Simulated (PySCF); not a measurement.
A species of formula C7H8 has this rotational fingerprint, computed with PBE0/def2-SVPD in PySCF (dipole) on a GFN2-xTB geometry, gas phase:

- Rotational constants: A = 5922, B = 2515, C = 2079 MHz
- Dipole components: |μa| = 0.43 D, |μb| = 0.18 D, |μc| = 0.05 D
- Inertial defect: -43.16 u·Å²
- κ: -0.77

Problem. Which structure is it? (One computed conformer of each.)
A. `C1CC(C1)=CC#C`
B. `[CH:1]#[C:2][C:3]1=[CH:4][C@H:5]1[CH2:6][CH3:7]` with C4–C5–C6–C7 144°
C. `CC1=C[C@@H]2C=C[C@H]12`
D. `[CH2:1]=[C:2]([CH3:3])[C:4]1=[CH:5][C:6]1=[CH2:7]` with C1–C2–C4–C5 179°

Solution. C. It is CC1=C[C@@H]2C=C[C@H]12, an asymmetric top, point group C1. The candidates at the same level (rigid rotor, commonest isotopes):

```csv
SMILES,A (MHz),B (MHz),C (MHz),μa (D),μb (D),μc (D),Δ (u·Å²),point group,rotor
C#CC1=C[C@H]1CC,4233,1878,1376,0.15,0.26,0.13,-21.07,C1,asymmetric top
CC1=C[C@@H]2C=C[C@H]12,5922,2515,2079,0.43,0.18,0.05,-43.16,C1,asymmetric top
C#CC=C1CCC1,8096,1543,1328,1.35,0.11,0.00,-9.45,Cs,near-prolate asymmetric top
C=C(C)C1=CC1=C,5609,1829,1391,2.16,0.99,0.00,-3.13,Cs,asymmetric top
```

`C#CC=C1CCC1` has B 39 % too low; `C=C(C)C1=CC1=C` has C 33 % too low; `C#CC1=C[C@H]1CC` has C 34 % too low. No structure here is proved a minimum.

Run times: 4 timed runs behind this (TDDFT PBE0/def2-SVPD; inputs of 15 atoms) needed 21 to 69 s of wall time each, on one thread of Arm Neoverse V1 or Arm Neoverse V2 (where recorded). Some hosts were shared with other jobs.
